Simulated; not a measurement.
The numbers below are computed, except where a source is named.
All-electron atom: the dubnium ion Db11+ in [Rn] 5f8. Level of theory: scalar-relativistic Kohn-Sham, LDA (Slater exchange, Perdew-Zunger correlation), spin-unpolarised, spherical densities, finite nucleus; Fermi nuclear charge, rms radius 5.96 fm (estimated from 0.836 A^(1/3) + 0.57 fm) (a radial shooting solver on a logarithmic mesh with Libxc functionals).

X-ray form factor f0, the Fourier transform of the density (f0(0) = 94):

| sin(theta)/lambda (1/angstrom) | f0 (electrons) |
|---|---|
| 0.05 | 93.476 |
| 0.1 | 91.949 |
| 0.15 | 89.538 |
| 0.2 | 86.427 |
| 0.25 | 82.826 |
| 0.3 | 78.951 |
| 0.4 | 71.108 |
| 0.5 | 63.940 |
| 0.6 | 57.830 |
| 0.8 | 48.429 |
| 1 | 41.511 |
| 1.25 | 34.960 |
| 1.5 | 29.870 |
| 2 | 22.114 |

Timing: the calculation behind this took 0.17 s on one thread (processor not recorded).
